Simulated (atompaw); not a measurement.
**carbon (C) PAW (atompaw): all-electron and pseudo phase curves**

C (Z = 6), PAW, made with atompaw 4.2.0.5 (PBE, non-relativistic). Core [He], reference 2s2 2p1.5 (charge +0.5). Waves: 2s (bound): rc 1.10 bohr; 2s channel at 1.6 Ry: rc 2.85 bohr; 2p (bound): rc 2.85 bohr; 2p channel at 0.05 Ry: rc 2.85 bohr; 3d channel at 0.4 Ry: rc 2.85 bohr. Local part: troulliermartins scheme with l = 3 at 0 Ry, radius 2.70 bohr. Core correction: smooth core density matched at 2.10 bohr. Augmentation charge: sinc compensation charge, radius 2.20 bohr; PAW radius 2.85 bohr; waves and projectors: custom polynom2 7 10 vanderbiltortho.

The phase is arctan(r·u′/u) with u = r·R(r), unwrapped; energies in Ry, scanned from -3 to 5 Ry. A pole is an energy at which the radial function vanishes at the test radius. The pseudo phase is shifted by a multiple of π to meet the all-electron one at the reference energy, and phase errors are pseudo minus all-electron; the curves can meet again beyond the range given. Levels narrower than the energy grid can be missing from the lists of poles.

**Question.** For each channel, where are the poles, and over which energies does the pseudopotential scatter like the atom?

**Answer.**

```json
{"channel": "s", "radius (bohr)": "2.85", "reference energy (Ry)": "-1.42", "poles, all-electron": "-1.24, 3.31", "poles, pseudo": "-1.25, 1.30, 3.81", "unbroken range about the reference energy with phases within 0.05 rad": "-1.5 to -0.7", "phase error 1 Ry above the reference energy (rad)": "-0.077"}
{"channel": "p", "radius (bohr)": "2.85", "reference energy (Ry)": "-0.79", "poles, all-electron": "-0.56, 3.27", "poles, pseudo": "-0.56, 4.40", "unbroken range about the reference energy with phases within 0.05 rad": "below 0.9", "phase error 1 Ry above the reference energy (rad)": "+0.000"}
{"channel": "d", "radius (bohr)": "2.85", "reference energy (Ry)": "0.40", "poles, all-electron": "2.17", "poles, pseudo": "3.92", "unbroken range about the reference energy with phases within 0.05 rad": "below 0.5", "phase error 1 Ry above the reference energy (rad)": "+0.136"}
```

Phases in the p channel:

```csv
E (Ry),all-electron,pseudo
-3.00,1.348,1.352
-2.52,1.321,1.324
-2.04,1.278,1.282
-1.56,1.192,1.196
-1.08,0.807,0.811
-0.60,-1.526,-1.526
-0.12,-1.805,-1.805
0.36,-2.004,-2.002
0.84,-2.467,-2.429
1.32,-3.740,-3.563
1.80,-4.357,-4.248
2.28,-4.551,-4.469
2.76,-4.647,-4.571
3.24,-4.709,-4.630
3.72,-4.761,-4.671
4.20,-4.813,-4.701
4.68,-4.877,-4.727
```

Timing: the atompaw run behind this took 0.39 s (wall time) on one thread (processor not recorded).
